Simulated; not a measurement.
Two isomers of C2H5BBrCl: A = `CCB(Cl)Br`, B = `CBC(Cl)Br`.

Calculated with an electronic-structure code (gas phase, PBE0-D4/def2-TZVP geometries, no zero-point term in ΔE). CCSD(T)/CBS is the MP2 limit (def2-TZVPP, def2-QZVPP) plus CCSD(T) − MP2 in def2-TZVPP, frozen cores. Functionals use def2-TZVPP. B3LYP here is the variant with VWN-RPA as its local correlation; programs differ in this. For Br outer-core shells are correlated without core-valence functions, which leaves a few kJ/mol of doubt a bond. Scalar relativity is left out up to krypton. One conformer a species, not always the lowest. Close contacts that the SMILES don't draw, and that count in the energies: Br···B 2.46 Å in `CBC(Cl)Br`.

Q: Which isomer does CCSD(T)/CBS put lower? Give the gap. (Estimate.)

A: The calculation gave: A, by 57.7 kcal/mol.

Q: Give E(B) − E(A) in kcal/mol with PBE0-D4, MP2/def2-TZVPP, B3LYP, ωB97M-V, CCSD(T)/def2-TZVPP, B2PLYP, r2SCAN-D4. (Estimate.)

A: the program gave: PBE0-D4 57.2, MP2/def2-TZVPP 59.0, B3LYP 56.5, ωB97M-V 57.5, CCSD(T)/def2-TZVPP 57.8, B2PLYP 57.5, r2SCAN-D4 57.2. None reverses the order clearly.

Largest T1 diagnostic: 0.010.

From PBE to PBE0 (25 % exact exchange), in def2-TZVPP and without D4, E(B) − E(A) moves by +2.5 kcal/mol. In def2-TZVPP, CCSD(T) changes the Hartree–Fock value by −3.7 kcal/mol (the triples alone add −0.9 kcal/mol) and MP2 changes it by −2.5 kcal/mol.

Wall-clock times of runs on species here (10 atoms): PBE0-D4/def2-TZVPP single point (2 runs), 4 to 4.3 s each; B97M-V/def2-TZVPP single point, 11 s; PBE0-D4/def2-TZVP relaxation (2 runs), 33 to 50 s each; CCSD(T)/def2-TZVPP single point (2 runs), 3.6 to 4.5 min each. They ran on 4 threads of Arm Neoverse V1 (where recorded). Some hosts were shared, and the program was a development build.
